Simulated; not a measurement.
Values are calculated unless marked as measured or tabulated.
Q: All-electron atom: Bk82+ in [Ne] 3s2 3p3 (the NIST ground configuration). Level of theory: Dirac Kohn-Sham, PBE, spin-unpolarised, spherical densities, finite nucleus; open shells fill j = l - 1/2 first; Fermi nuclear charge, rms radius 5.82 fm (estimated from 0.836 A^(1/3) + 0.57 fm) (a radial shooting solver on a logarithmic mesh with Libxc functionals). Some entries of the table are withheld. Estimate them.

orbital  occ.  eigenvalue (eV)  r(max) (bohr)  <r^2> (bohr^2)
1s1/2       2        -139698.8       0.007360       0.0002247
2s1/2       2              (1)        0.04451        0.003217
2p1/2       2        -32071.90        0.03121        0.002180
2p3/2       4        -26972.47        0.04066        0.003283
3s1/2       2        -13131.09         0.1216             (2)
3p1/2       2              (3)         0.1116         0.01642
3p3/2       1              (4)         0.1281         0.02096

A: 
(1) 2s1/2 eigenvalue (eV): -32793.80
(2) 3s1/2 <r^2> (bohr^2): 0.01871
(3) 3p1/2 eigenvalue (eV): -12863.56
(4) 3p3/2 eigenvalue (eV): -11474.74

Run time: the calculation behind this took 0.06 s of wall time on one thread (processor not recorded).
